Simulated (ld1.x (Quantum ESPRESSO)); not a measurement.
## Logarithmic derivatives: polonium (Po), TM

```
Element                 : Po
Generator               : ld1.x (Quantum ESPRESSO) 7.5
Type                    : norm-conserving Troullier–Martins (Kleinman–Bylander form)
Functional              : PW91
Relativity              : scalar-relativistic
Frozen core             : [Xe] 4f14
Valence charge          : 16
Reference configuration : 5d10 6s1.5 6p4.5
Partial waves           : 6s (bound): rc 1.85 bohr; 6p (bound): rc 1.75 bohr; 5d (bound): rc 1.00 bohr
Local potential         : all-electron potential smoothed inside 1.80 bohr (lloc = -2)
Core correction         : a·sin(br)/r model core inside 0.95 bohr
```

The phase is arctan(r·u′/u) with u = r·R(r), unwrapped; energies in Ry, scanned from -5 to 5 Ry. A pole is an energy at which the radial function vanishes at the test radius. The pseudo phase is shifted by a multiple of π to meet the all-electron one at the reference energy, and phase errors are pseudo minus all-electron; the curves can meet again beyond the range given. Levels narrower than the energy grid can be missing from the lists of poles.

**Question.** For each channel, where are the poles, and over which energies does the pseudopotential scatter like the atom?

**Answer.**

| channel | radius (bohr) | reference energy (Ry) | poles, all-electron | poles, pseudo | unbroken range about the reference energy with phases within 0.05 rad | phase error 1 Ry above the reference energy (rad) |
| --- | --- | --- | --- | --- | --- | --- |
| s | 1.99 | -1.29 | 2.62 | 1.17, 3.79 | below 0.7 | -0.014 |
| p | 1.99 | -0.44 | none | 2.34 | below 0.3 | -0.094 |
| d | 1.99 | -2.50 | -1.97 | -1.96 | below 1.8 | +0.003 |

Phases in the d channel:

```
E (Ry)  all-electron  pseudo
 -5.00         1.291   1.293
 -4.48         1.253   1.256
 -3.96         1.187   1.190
 -3.44         1.027   1.032
 -2.92         0.163   0.172
 -2.40        -1.346  -1.345
 -1.88        -1.595  -1.593
 -1.36        -1.687  -1.683
 -0.84        -1.744  -1.738
 -0.32        -1.791  -1.783
  0.20        -1.837  -1.825
  0.72        -1.890  -1.871
  1.24        -1.956  -1.927
  1.76        -2.047  -1.999
  2.28        -2.187  -2.102
  2.80        -2.426  -2.262
  3.32        -2.853  -2.532
  3.84        -3.454  -2.982
  4.36        -3.931  -3.535
  4.88        -4.201  -3.949
```

Cost: the run behind this needed 2 s of wall time on one thread (processor not recorded).
